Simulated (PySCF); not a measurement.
Cartesian coordinates in Å; atom numbers follow the order of the lines, from 1:
```xyz
18

C     0.379   -0.342    1.616
C     0.020    0.068    0.411
C     0.907    0.052   -0.797
C     2.392    0.267   -0.530
C    -1.386    0.673    0.099
C    -2.284   -0.589   -0.246
O    -1.378    1.603   -0.817
H     1.356   -0.754    1.845
H    -0.303   -0.289    2.453
H     0.766   -0.895   -1.333
H     0.501    0.858   -1.425
H     2.540    1.176    0.049
H     2.818   -0.568    0.027
H     2.940    0.361   -1.470
H    -1.785    1.022    1.116
H    -1.925   -1.048   -1.166
H    -3.311   -0.264   -0.403
H    -2.257   -1.324    0.560
```

Total charge -1.

Geometry: GFN2-xTB; GIAO absolute shieldings from PySCF 2.14, gas phase, non-relativistic, averaged over equivalent atoms.

At B97-D/6-31G-J (128 basis functions, roughly 80 core-seconds):
```csv
atoms,σ (ppm)
C2,11.1
C5,96.4
C1,99.1
C6,150.5
C3,166.0
C4,170.1
O7,204.4
H15,26.17
H11,28.31
H9,28.56
H8,28.98
H10,31.57
H12/H13/H14,32.29
H16/H17/H18,32.30
```

Estimate the result of repeating the calculation with PBE0/pcSseg-1.

## Answers


```json
{"atoms": "C2", "σ at PBE0/pcSseg-1": "-4.6", "change": "-15.7"}
{"atoms": "C5", "σ at PBE0/pcSseg-1": "95.2", "change": "-1.2"}
{"atoms": "C1", "σ at PBE0/pcSseg-1": "94.8", "change": "-4.3"}
{"atoms": "C6", "σ at PBE0/pcSseg-1": "149.4", "change": "-1.1"}
{"atoms": "C3", "σ at PBE0/pcSseg-1": "166.4", "change": "+0.4"}
{"atoms": "C4", "σ at PBE0/pcSseg-1": "171.4", "change": "+1.3"}
{"atoms": "O7", "σ at PBE0/pcSseg-1": "212.6", "change": "+8.2"}
{"atoms": "H15", "σ at PBE0/pcSseg-1": "25.20", "change": "-0.97"}
{"atoms": "H11", "σ at PBE0/pcSseg-1": "26.73", "change": "-1.58"}
{"atoms": "H9", "σ at PBE0/pcSseg-1": "26.92", "change": "-1.64"}
{"atoms": "H8", "σ at PBE0/pcSseg-1": "27.55", "change": "-1.43"}
{"atoms": "H10", "σ at PBE0/pcSseg-1": "30.40", "change": "-1.17"}
{"atoms": "H12/H13/H14", "σ at PBE0/pcSseg-1": "30.93", "change": "-1.36"}
{"atoms": "H16/H17/H18", "σ at PBE0/pcSseg-1": "31.14", "change": "-1.16"}
```

The largest change is at C2 (fully substituted alkene carbon). Cost: 174 basis functions, about 60 core-seconds. The order of the carbon signals changes between the two levels.
